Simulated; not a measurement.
Reactions of `C[SiH](N)[GaH2]`.

Isolated molecules relaxed with PBE0-D4/def2-TZVP; ΔE leaves out vibrations. CCSD(T)/CBS adds triple-zeta CCSD(T) − MP2 to the extrapolated MP2 energy (def2 sets, frozen cores). This one scheme is used for every species, atoms too. Functionals use def2-TZVPP. No spin–orbit coupling; open shells (•) take unrestricted orbitals. Spin–orbit coupling would lower the free atoms: a little for C, Si; clearly for Ga. Elements past krypton have def2 core potentials. Bonds to Ga, Sn are less sure, by a few kJ/mol each and by 10 to 20 or more in all where they break to atoms, as the def2 sets lack core-valence functions. Scalar relativity is left out up to krypton. Each species was taken in one conformer, which may not be the lowest. Close contacts that the SMILES don't draw, and that count in the energies: Ga···S 2.70 Å in `N[SiH](S)[GaH2]`.

```csv
reaction,B2PLYP (kJ/mol),PBE0-D4 (kJ/mol)
`C[SiH](N)[GaH2]` → `[CH3][GaH2]` + `N[SiH]`,161,187
`C[SiH](N)[GaH2]` + `C=C(C)C=O` → `C=C(C=O)CC` + `N[SiH2][GaH2]`,44,45
`C[SiH](N)[GaH2]` → C• + Ga• + 8 H• + N• + Si•,3759,3789
`C[SiH](N)[GaH2]` + H₂S → `N[SiH](S)[GaH2]` + CH₄,-80,-88
`C[SiH](N)[GaH2]` + H₂ → `C[SiH2]N` + `[GaH3]`,-18,-4
`C[SiH](N)[GaH2]` + `[SH][SnH3]` → `C[S][SnH3]` + `N[SiH2][GaH2]`,59,59
`C[SiH](N)[GaH2]` → `[NH2][GaH2]` + `C[SiH]`,222,249
`C[SiH](N)[GaH2]` + HCl → `C[SiH](N)Cl` + `[GaH3]`,-116,-106
`C[SiH](N)[GaH2]` + `N#CO` → `N#C[O][GaH2]` + `C[SiH2]N`,-108,-87
`C[SiH](N)[GaH2]` + `N#CN` → `C[SiH](N)NC#N` + `[GaH3]`,-76,-64
```

Task: Give the CCSD(T)/CBS values in the same order. (An estimate is asked.)

Result: The calculation gave: 171, 44, 3816, -83, -8, 59, 229, -110, -98, -73 kJ/mol.

Largest T1 diagnostic: 0.015, for `N#C[O][GaH2]`.

Wall times of runs on species here (2 to 14 atoms): PBE0-D4/def2-TZVPP single point (22 runs), 0.05 to 7 s each on 2 to 4 threads; PBE0-D4/def2-TZVP vibrational analysis (21 runs), 0.15 s to 3.5 min each on 2 to 4 threads, plus one NVIDIA H100 GPU for 2 of the runs. They ran on various AMD EPYC, Arm Neoverse and Intel Xeon processors (where recorded). Some hosts and some GPUs were shared, and the program was a development build.
